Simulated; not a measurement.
The gradient vanishes at this geometry of C2H6Ge2 (drawn as [GeH3][GeH]1[CH]=[CH]1).

```xyz
10

Ge    -0.7549     1.0626     1.4396
Ge    -0.4777    -0.6149    -0.2968
C      0.7735    -0.3363    -1.7568
C      1.2937    -1.1715    -0.8691
H     -2.1546     0.9123     2.0836
H      0.3209     0.8909     2.5384
H     -0.6291     2.4855     0.8450
H     -1.6407    -1.6074    -0.5473
H      1.0549     0.1200    -2.7074
H      2.2140    -1.7413    -0.7292
```
Charge 0, spin multiplicity 1.

Minimum or saddle, according to PBE/def2-TZVP, restricted?

First-order saddle, 58i cm⁻¹. Harmonic wavenumbers (cm⁻¹): 58i, 111, 137, 252, 442, 449 (the lowest ones). The lowest imaginary mode moves mainly H5, H6, H7. Stepping along it and relaxing lowers the energy by 0.36 kcal/mol: the bonds are kept (that point against this one: another conformation, H–Ge–Ge–H torsions 60/180° against 1/119/121°), and the point group is then Cs (minimum).
